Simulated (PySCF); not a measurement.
Isomers of C9H16, mass 124.125 u with the commonest isotopes. Theory: PBE0/pcSseg-1 in PySCF (dipole) on a GFN2-xTB geometry, gas phase. One conformer each, none proved a minimum here; rigid rotors.

Task: Order these by dipole moment, largest first.
A. `[CH2:1]=[C:2]([CH2:3][CH3:4])[C:5](=[CH2:6])[CH2:7][CH2:8][CH3:9]` with C1–C2–C3–C4 -115°, C1–C2–C5–C6 -152°, C2–C5–C7–C8 65°, C5–C7–C8–C9 67°
B. `C[C@@H]1C[C@H]2CC[C@@H](C1)C2`
C. `[CH:1]#[C:2][CH2:3][CH2:4][C@H:5]([CH3:6])[CH2:7][CH2:8][CH3:9]` with C2–C3–C4–C5 59°, C3–C4–C5–C6 -174°, C4–C5–C7–C8 58°, C5–C7–C8–C9 177°
D. `[CH2:1]=[C:2]([CH3:3])[C:4](=[CH2:5])[C:6]([CH3:7])([CH3:8])[CH3:9]` with C1–C2–C4–C5 99°

Result: C (0.68 D), D (0.46 D), A (0.25 D), B (0.09 D).

Task: Order these by rotational constant B, largest first.
A. `[CH2:1]1[CH2:2][CH2:3][C@@H:4]2[CH2:5][CH2:6][CH2:7][C@H:8]2[CH2:9]1` with C9–C1–C2–C3 56°, C1–C2–C3–C4 -56°, C2–C3–C4–C5 176°, C3–C4–C5–C6 -158°
B. `[CH:1]#[C:2][CH2:3][CH2:4][C@H:5]([CH3:6])[CH2:7][CH2:8][CH3:9]` with C2–C3–C4–C5 59°, C3–C4–C5–C6 -174°, C4–C5–C7–C8 58°, C5–C7–C8–C9 177°
C. `[C@H]12C[C@H](CC1)C[C@@H](C)C2`
D. `[CH2:1]=[CH:2][C@@H:3]1[CH2:4][CH2:5][CH2:6][CH2:7][C@H:8]1[CH3:9]` with C1–C2–C3–C4 -115°, C2–C3–C4–C5 -179°, C3–C4–C5–C6 58°, C4–C5–C6–C7 -58°, C5–C6–C7–C8 58°
E. `[CH2:1]=[C:2]([CH3:3])[C:4](=[CH2:5])[C:6]([CH3:7])([CH3:8])[CH3:9]` with C1–C2–C4–C5 99°
F. `[CH2:1]=[C:2]([CH2:3][CH3:4])[C:5](=[CH2:6])[CH2:7][CH2:8][CH3:9]` with C1–C2–C3–C4 -115°, C1–C2–C5–C6 -152°, C2–C5–C7–C8 65°, C5–C7–C8–C9 67°

Result: C (1464 MHz), A (1358 MHz), D (1308 MHz), E (1230 MHz), F (1169 MHz), B (873.9 MHz).

Task: Order these by radius of gyration √(Σ m r²/M), smallest first.
A. `[CH2:1]1[CH2:2][CH2:3][C@@H:4]2[CH2:5][CH2:6][CH2:7][C@H:8]2[CH2:9]1` with C9–C1–C2–C3 56°, C1–C2–C3–C4 -56°, C2–C3–C4–C5 176°, C3–C4–C5–C6 -158°
B. `[CH2:1]=[C:2]([CH3:3])[C:4](=[CH2:5])[C:6]([CH3:7])([CH3:8])[CH3:9]` with C1–C2–C4–C5 99°
C. `C[C@@H]1C[C@H]2CC[C@@H](C1)C2`
D. `[CH:1]#[C:2][CH2:3][CH2:4][C@H:5]([CH3:6])[CH2:7][CH2:8][CH3:9]` with C2–C3–C4–C5 59°, C3–C4–C5–C6 -174°, C4–C5–C7–C8 58°, C5–C7–C8–C9 177°
E. `[CH2:1]=[C:2]([CH2:3][CH3:4])[C:5](=[CH2:6])[CH2:7][CH2:8][CH3:9]` with C1–C2–C3–C4 -115°, C1–C2–C5–C6 -152°, C2–C5–C7–C8 65°, C5–C7–C8–C9 67°

Result: C (1.925 Å), A (2.049 Å), B (2.076 Å), E (2.156 Å), D (2.443 Å).

```tsv
SMILES	point group	Ia (u·Å²)	Ib (u·Å²)	Ic (u·Å²)	κ	μa (D)	μb (D)	μc (D)
C#CCC[C@H](C)CCC	C1	228.48	578.34	675.35	-0.83	0.54	0.18	0.38
C=C(C)C(=C)C(C)(C)C	C1	225.12	411.01	433.94	-0.88	0.17	0.11	0.42
C=C(CC)C(=C)CCC	C1	256.68	432.27	465.17	-0.81	0.00	0.17	0.19
C[C@@H]1C[C@H]2CC[C@@H](C1)C2	Cs	187.89	345.22	386.86	-0.77	0.08	0.00	0.04
C=C[C@@H]1CCCC[C@H]1C	C1	211.06	386.51	549.01	-0.47	0.39	0.02	0.07
C1CC[C@@H]2CCC[C@H]2C1	C2	169.34	372.26	500.88	-0.65	0.10	0.00	0.00
```

Cost: 6 timed runs behind this (PBE0/pcSseg-1 NMR shielding; inputs of 25 atoms) needed 47 to 88 s of wall time each (median 57 s), on one thread of Arm Neoverse V1 (where recorded). Some hosts were shared with other jobs.
